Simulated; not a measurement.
Exchange energies: the exact (Fock) value of the Kohn-Sham orbitals and density-functional approximations, as 100 (|E| - |E exact|)/|E exact|, negative where the magnitude is too small. Species: Eu2+ [Xe] 4f7; Rg [Rn] 5f14 6d10 7s1; Mg [Ne] 3s2; N3+ [He] 2s2; Cr+ [Ar] 3d5. All-electron calculation, non-relativistic Kohn-Sham, PBE, spin-polarised, spherical densities, point nucleus. Program: a radial shooting solver on a logarithmic mesh with Libxc functionals. Every spin shell is full or empty, so the densities are truly spherical. Functionals are evaluated on that one density, not self-consistently.

| functional | Eu2+ | Rg | Mg | N3+ | Cr+ |
|---|---|---|---|---|---|
| exact (hartree) | -230.091 | -586.915 | -15.9554 | -5.12570 | -47.5466 |
| LDA | -4.21 | -3.29 | -8.53 | -12.75 | -6.54 |
| PBEsol | -1.91 | -1.60 | -3.58 | -5.24 | -2.81 |
| revPBE | -0.14 | -0.29 | +0.13 | +0.27 | +0.01 |
| RPBE | -0.10 | -0.26 | +0.31 | +0.61 | +0.12 |
| PW91 | +0.15 | +0.01 | +0.04 | -0.61 | +0.16 |
| WC | -0.61 | -0.56 | -1.60 | -2.99 | -1.06 |
| AM05 | -3.95 | -3.15 | -7.33 | -10.06 | -5.84 |
| APBE | +0.41 | +0.15 | +0.86 | +0.63 | +0.72 |
| MS2 | -0.51 | -0.71 | +0.36 | +0.57 | 0.00 |
| TASK | -1.97 | -1.62 | -2.91 | -2.86 | -2.70 |
| MVS | +0.15 | +0.01 | -0.10 | -0.59 | +0.05 |

Timing: 5 timed runs behind this needed 0.13 to 0.54 s of wall time each (median 0.24 s), on one thread (processor not recorded).
